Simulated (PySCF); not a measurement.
Input for PySCF:
```python
from pyscf import gto, scf, dft

mol = gto.M(
    atom='''
C     0.83519170   -0.01173686   -0.93776301
C     2.08474253   -0.17763721   -0.16953693
C    -0.25450716    0.77739373   -0.46643008
H     0.67704263   -0.66350502   -1.78253322
H     2.08522732   -1.13752773    0.35804127
Cl   -1.35014793   -0.28336693    0.71590498
H     2.94854628   -0.18908383   -0.83515052
H     2.20315945    0.61218429    0.56844018
H     0.02373643    1.60046062    0.18458636
H    -0.97775952    1.06659151   -1.22138880
''',
    basis='3-21g',
    spin=1,
    verbose=4,
)

mf = dft.UKS(mol)
mf.xc = 'r2scan'
mf = mf.density_fit(auxbasis='def2-universal-jkfit')
mf.kernel()
mf.analyze()
```

What does this run give for the <S^2>, nuclear repulsion energy, dipole moment, HOMO energy, total energy?


The <S^2> is 0.757 and the nuclear repulsion energy comes out as 150.0010 Eh. The dipole moment comes out as 3.05 D and the HOMO energy is -5.31 eV. The total energy is -575.0929 Eh.

These values belong to the state on which the SCF converged, which isn't shown to be the lowest.
